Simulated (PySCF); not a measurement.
# Po: excitation energy

Po [Xe] 4f14 5d10 6s2 6p4 (3P) → Po [Xe] 4f14 5d10 6s2 6p3 7s1 (5S), as a difference of total energies. Computed with PySCF 2.14 in aug-cc-pVQZ-DK3, with the spin-free X2C one-electron Hamiltonian (Gaussian nucleus). Correlated levels: valence: [Xe] 4f14 5d10 frozen. The calculations carry no spin-orbit coupling.

```tsv
method	excitation energy (eV)
UHF	4.025
MP2 (valence)	4.458
SCS-MP2 (valence)	4.663
CCSD (valence)	4.558
CCSD(T) (valence)	4.570
```

**Question.** How much does correlation contribute at CCSD(T) (valence)?

**Answer.** 4.570 − (4.025) = 0.545 eV, measured against UHF.

Spin-orbit coupling is strong in these open shells (close to jj coupling). The scalar numbers leave it out and a first-order estimate fails, so it can dominate the gap to the real levels.

The promoted electron is Rydberg-like, and one or two diffuse shells describe it only roughly, which tends to raise the upper state.
